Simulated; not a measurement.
The numbers below are computed, except where a source is named.
Ionisation ladder of seaborgium, from Sg to Sg2+. Each ion is in the ground configuration listed by NIST, and IE = E(next ion) - E(this ion). Code: a radial shooting solver on a logarithmic mesh with Libxc functionals. Model: scalar-relativistic Kohn-Sham, PBE, spin-unpolarised, spherical densities, point nucleus.

| species | configuration | E (hartree) | IE, Delta-SCF (eV) | <r> HOMO (bohr) | IE, NIST (eV) | kind | error (eV) |
|---|---|---|---|---|---|---|---|
| Sg | [Rn] 5f14 6d4 7s2 | -40534.2339 | 7.595 | 2.37 | 7.8 | semi-emp. | -0.205 |
| Sg+ | [Rn] 5f14 6d3 7s2 | -40533.9548 | 17.994 | 2.16 | 17.1 | semi-emp. | +0.894 |
| Sg2+ | [Rn] 5f14 6d3 7s1 | -40533.2936 | 25.831 | 2.06 | 25.8 | semi-emp. | +0.031 |

Reference values: NIST Atomic Spectra Database (exp. = measured, semi-emp. = semi-empirical, theory = theoretical value adopted there). The ionisation energy per charge of the ion left behind rises most, in proportion, at Sg+ ([Rn] 5f14 6d3 7s2), from 7.595 to 8.997 eV. Against the entries that are not theoretical the mean signed error is +0.9 % and the largest +5.2 %. Spin polarisation and multiplet splitting are left out, so open shells lie too high by an amount that depends on their filling. Spin-orbit splitting is averaged out at the scalar-relativistic level.

Beside tabulated values, note that spin-unpolarised runs miss the spin-polarisation part of the exchange energy of open shells, and scalar-relativistic runs lack spin-orbit coupling.

Time and hardware: 4 timed runs behind this took 0.22 to 3.7 s of wall time each, on one thread (processor not recorded).
